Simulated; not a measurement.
input.yaml

```yaml
crystal:
  periodic: [false, false, false]
  atoms:
    - { symbol: Sn, position_ang: [0.0, 0.0, 0.0] }
    - { symbol: H, position_ang: [0.0, 0.0, 1.99] }
    - { symbol: Cl, position_ang: [2.2726, 0.0, -0.8025] }
    - { symbol: H, position_ang: [-0.8195, 1.4198, -0.5794] }
    - { symbol: "N", position_ang: [-0.9891, -1.7136, -0.6993] }
    - { symbol: C, position_ang: [-1.731, -2.5683, 0.2388] }
    - { symbol: H, position_ang: [-1.3537, -2.4019, 1.2694] }
    - { symbol: H, position_ang: [-2.811, -2.3157, 0.1954] }
    - { symbol: H, position_ang: [-1.5893, -3.6336, -0.0391] }
    - { symbol: C, position_ang: [-0.9401, -2.0593, -2.1272] }
    - { symbol: H, position_ang: [-1.7422, -1.515, -2.668] }
    - { symbol: H, position_ang: [0.0475, -1.7717, -2.5444] }
    - { symbol: H, position_ang: [-1.0884, -3.1525, -2.2491] }
    - { symbol: H, position_ang: [0.0, 0.0, 2.95] }
magnetization:
  spin_polarized: true
  initial_magnetization: 1
basis:
  gaussian: { orbitals: def2-SVP }
hamiltonian:
  xc: pbe
relax:
  f_tol: 0.15
  max_steps: 25
  restrain:
    - { distance: [1, 13], at: 0.66, k: 30.0 }
    - { distance: [0, 1], at: 2.94, k: 30.0 }
```

Command:

```bash
$ dft run input.yaml --threads 4 --pin off --max-ram 5120MiB --backend cpu --events-out ev --progress --plain --runs-dir out
```

Hardware: 4 threads of Arm Neoverse V1 (shared host).

Roughly how long does this run take, and how much memory?

57 s, with a peak of 0.2 GiB, for 16 ionic steps.
